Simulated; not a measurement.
Species: Cf3+. Configuration: [Rn] 5f8.5 7s0.5 (fractional occupations, a model configuration).

All-electron calculation, scalar-relativistic Kohn-Sham, BLYP, spin-unpolarised, spherical densities, finite nucleus; Fermi nuclear charge, rms radius 5.84 fm (estimated from 0.836 A^(1/3) + 0.57 fm). Program: a radial shooting solver on a logarithmic mesh with Libxc functionals.

Energy parts (eV):
total: -895594.58
kinetic: 1082622.94
electron-nucleus: -2291005.54
Hartree: 327209.59
exchange-correlation: -14421.57

Orbitals (lengths in bohr, moments of r in powers of bohr; r(max) is where P^2 peaks; r(90%) holds 90 % of the orbital's charge):
orbital	occ.	eigenvalue (eV)	<1/r>	r(max)	<r^2>	r(90%)
1s	2	-135530.2	138.0	0.007212	0.0002179	0.0231
2s	2	-26003.69	32.58	0.04370	0.003227	0.0815
2p	6	-21104.13	26.21	0.03806	0.002991	0.0809
3s	2	-6721.577	11.94	0.1242	0.02069	0.198
3p	6	-5381.065	10.17	0.1286	0.02278	0.210
3d	10	-4327.045	9.355	0.1055	0.01908	0.198
4s	2	-1798.292	5.229	0.2757	0.09419	0.413
4p	6	-1361.432	4.520	0.2978	0.1119	0.453
4d	10	-960.2041	4.080	0.3003	0.1212	0.479
4f	14	-549.2784	3.742	0.2576	0.1158	0.485
5s	2	-435.3268	2.410	0.5634	0.3877	0.830
5p	6	-295.9539	2.058	0.6292	0.4979	0.946
5d	10	-159.8367	1.727	0.7028	0.6735	1.12
6s	2	-87.2551	1.037	1.178	1.828	1.81
6p	6	-53.5799	0.8168	1.415	2.808	2.27
5f	8.5	-35.8445	1.195	0.8608	1.470	1.75
7s	0.5	-25.1189	0.4251	2.737	9.790	4.19

The highest occupied level is 7s at -25.119 eV. Summed over all electrons, <r^2> = 52.47 bohr^2, which gives a Langevin (diamagnetic) susceptibility term of -41.6 x 10^-6 cm^3/mol.

The run behind this took 0.2 s of wall time on one thread (processor not recorded).
